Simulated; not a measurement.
def2 core potentials replace the inner electrons of Sn.

These are frozen-core CCSD(T)/def2-SVP // B3LYP-D3(BJ)/def2-SVP values and carry that method's errors.

Input:
```yaml
crystal:
  periodic: [false, false, false]
  atoms:
    - { symbol: Sn, position_ang: [1.404312, 1.395212, 1.397567] }
    - { symbol: Sn, position_ang: [1.375709, -1.047893, -1.044726] }
    - { symbol: Sn, position_ang: [-1.040669, 1.382466, -1.043062] }
    - { symbol: Sn, position_ang: [-1.045552, -1.040498, 1.380755] }
    - { symbol: O, position_ang: [2.407251, 0.158537, 0.163266] }
    - { symbol: O, position_ang: [0.172532, 2.406105, 0.164859] }
    - { symbol: O, position_ang: [0.168113, 0.165244, 2.406403] }
    - { symbol: O, position_ang: [-2.062643, 0.174194, 0.170001] }
    - { symbol: O, position_ang: [0.162254, -2.063741, 0.168302] }
    - { symbol: O, position_ang: [0.166755, 0.167226, -2.063441] }
    - { symbol: H, position_ang: [2.347747, -2.035604, -2.030069] }
    - { symbol: H, position_ang: [-2.023404, 2.360821, -2.027122] }
    - { symbol: H, position_ang: [-2.032304, -2.022169, 2.357465] }
basis:
  gaussian: { orbitals: def2-SVP }
correlation:
  method: ccsd_t
magnetization:
  spin_polarized: true
  initial_magnetization: 1
```

Output:

```
Functional definition: HF
2277 factors; integrals over basis functions are off by at most 3.6e-4 eV
mean field evaluation 1: about -35469.1301 eV, gradient 6.1e1 eV
mean field evaluation 2: about -35469.5538 eV, gradient 6.2e1 eV
mean field evaluation 4: about -35485.0627 eV, gradient 3.3e0 eV
mean field evaluation 8: about -35485.3070 eV, gradient 2.5e-1 eV
mean field evaluation 16: about -35469.1308 eV, gradient 6.1e1 eV
mean field evaluation 32: about -35481.1699 eV, gradient 4.2e-1 eV
mean field evaluation 64: about -35481.9826 eV, gradient 5.5e0 eV
mean field -35485.30843305 eV, -1304.0610321086 hartree, gradient 9.4e-6 eV, S^2 0.756811; 0 other end points of the search recorded, 0 dependent functions left out
22 core orbitals not correlated
reference -35485.30843305 eV, -1304.0610321086 hartree; 48, 47 occupied and 133, 134 virtual orbitals, 2277 factors
second order -42.02747912 eV of doubles, -0.00000000 eV of singles
cycle   1  -40.35143339 eV  change     1.7e0 eV  update   2.3e-1
cycle   2  -41.85533563 eV  change    -1.5e0 eV  update   8.2e-2
cycle   3  -42.28852116 eV  change   -4.3e-1 eV  update   4.2e-2
cycle   4  -42.29322083 eV  change   -4.7e-3 eV  update   1.2e-2
cycle   5  -42.28332155 eV  change    9.9e-3 eV  update   6.8e-3
cycle   6  -42.28383731 eV  change   -5.2e-4 eV  update   3.1e-3
cycle   7  -42.28426508 eV  change   -4.3e-4 eV  update   1.9e-3
cycle   8  -42.28403247 eV  change    2.3e-4 eV  update   8.7e-4
cycle   9  -42.28447147 eV  change   -4.4e-4 eV  update   4.7e-4
cycle  10  -42.28466990 eV  change   -2.0e-4 eV  update   1.6e-4
cycle  11  -42.28438888 eV  change    2.8e-4 eV  update   7.1e-5
cycle  12  -42.28445356 eV  change   -6.5e-5 eV  update   3.1e-5
perturbative correction -1.50251656 eV, -0.0552164651 hartree
Total energy: -35529.09540317 eV, -1305.6701735805 hartree
```

Cost: very roughly 40 core-minutes.
